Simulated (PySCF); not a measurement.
**Unknown compound**

An unknown has the formula C$_{3}$H$_{13}$ClSi$_{4}$. Its calculated NMR data are:

¹H NMR (400 MHz, computed): δ 4.31 (m, 2H), 4.26 (m, 2H), 4.02 (m, 1H), 3.85 (m, 1H), 1.40 (sept, 1H), 1.14 (d, 6H).

¹³C{¹H} NMR (computed): δ 27.7 (CH), 19.4 (CH3, 2C).

- GIAO PBE0/pcSseg-1 shieldings
- geometry from GFN2-xTB
- run in PySCF 2.14.0 with density-fitted response routines
- a single conformation, relativity neglected, averaged over atoms made equivalent by symmetry, fast rotation or ring inversion, in vacuum

Referencing at the same level of theory: ¹H, ¹³C vs TMS.

Which of these isomers gave the spectra?
A. C=C(CCl)[SiH2][SiH]([SiH3])[SiH3]
B. C=C(C)[Si]([SiH3])([SiH3])[SiH2]Cl
C. CC(C)[Si]1(Cl)[SiH2][SiH2][SiH2]1

Answers

C. 

1. The formula gives 1 degree of unsaturation (1 ring in the answer).
2. 2 carbon signals for 3 carbons: some carbons are equivalent by symmetry or fast rotation.
3. Carbon types of the structure: 1 × CH, 2 × CH3, leaving 6 H on heteroatoms.
4. δC 27.7: sp3 CH bonded to Si.
5. δC 19.4: methyl carbon; saturated and bonded to C and H only.
6. δH 4.31, 4.26, 4.02, 3.85: hydrogen on a silicon bonded to 2 Si, in a 4-membered ring.
7. δH 1.40: hydrogen on an sp3 CH bonded to Si.
8. δH 1.14: hydrogen on a methyl carbon.

The others: C=C(C)[Si]([SiH3])([SiH3])[SiH2]Cl would give 3 carbon signals, not 2; C=C(CCl)[SiH2][SiH]([SiH3])[SiH3] would give 3 carbon signals, not 2.

Shifts are as computed. Against solution values, carbons near 30 ppm lie about +3 ppm off and those near 130 ppm about +5 ppm. Of 1211 compounds with measured shifts, 218 miss one by over three times the rms of a fit or turn the order of signals round; such compounds aren't used in these exercises. No couplings were computed; multiplicities are counted from neighbouring protons, with m where these are inequivalent, close in shift, in a saturated or five-membered ring or joined by F or P, and br s for small geminal =CH2 splittings.

Cost: 3 timed runs behind this (PBE0/pcSseg-1 NMR shielding; inputs of 21 atoms) took 41 to 51 s of wall time each, on one thread of Intel Xeon 6975P-C. The hosts were shared with other jobs.
